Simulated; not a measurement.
All-electron atom: Ru III in [Kr] 4d6.

Calculated with a radial shooting solver on a logarithmic mesh with Libxc functionals: Dirac Kohn-Sham, PBE, spin-unpolarised, spherical densities, point nucleus; open shells are shared between the two j in proportion to 2j + 1.

Energy parts (eV):
total: -123284.005
kinetic: 128295.313
electron-nucleus: -297406.967
Hartree: 49449.225
exchange-correlation: -3621.576

Orbitals (lengths in bohr, moments of r in powers of bohr; r(max) is where P^2 peaks):
orbital  occ.  eigenvalue (eV)      <r>     <r^2>   <1/r>   r(max)  small-component weight
1s1/2       2        -21946.51  0.03343  0.001510   45.88  0.02171                2.58e-02
2s1/2       2        -3172.173   0.1453   0.02495   10.49   0.1230                5.35e-03
2p1/2       2        -2932.592   0.1236   0.01876   10.47  0.09548                5.35e-03
2p3/2       4        -2801.667   0.1284   0.02011   9.921  0.09947                5.16e-03
3s1/2       2        -575.4046   0.4024    0.1855   3.625   0.3618                1.46e-03
3p1/2       2        -482.4756   0.3956    0.1822   3.527   0.3486                1.40e-03
3p3/2       4        -460.2605   0.4063    0.1919   3.393   0.3581                1.35e-03
3d3/2       4        -295.8315   0.3821    0.1749   3.216   0.2995                1.24e-03
3d5/2       6        -291.5035   0.3856    0.1780   3.181   0.3023                1.22e-03
4s1/2       2         -96.4601    1.016     1.170   1.353   0.9142                3.48e-04
4p1/2       2         -68.7318    1.100     1.386   1.233   0.9652                2.98e-04
4p3/2       4         -65.3140    1.130     1.462   1.193   0.9897                2.85e-04
4d3/2     2.4         -24.3575    1.516     2.749  0.8799    1.186                1.65e-04
4d5/2     3.6         -23.9847    1.532     2.807  0.8701    1.197                1.62e-04
5s1/2       0         -19.0618    2.750     8.502  0.4678    2.431                5.52e-05
5p1/2       0         -13.6955    3.261     11.97  0.3904    2.870                3.97e-05
5p3/2       0         -13.3473    3.333     12.50  0.3812    2.942                3.83e-05

The highest occupied level is 4d5/2 at -23.985 eV. For comparison, the ionisation energy in NIST's Atomic Spectra Database is 28.470 eV (semi-empirical). In exact Kohn-Sham theory the highest level is minus the ionisation energy, but local and semilocal functionals leave it too shallow, through self-interaction and a potential that decays too fast; potentials with the right tail come closer.

Beside tabulated values, note that spin-unpolarised runs miss the spin-polarisation part of the exchange energy of open shells.

The run behind this took 0.18 s of wall time on one thread (processor not recorded).
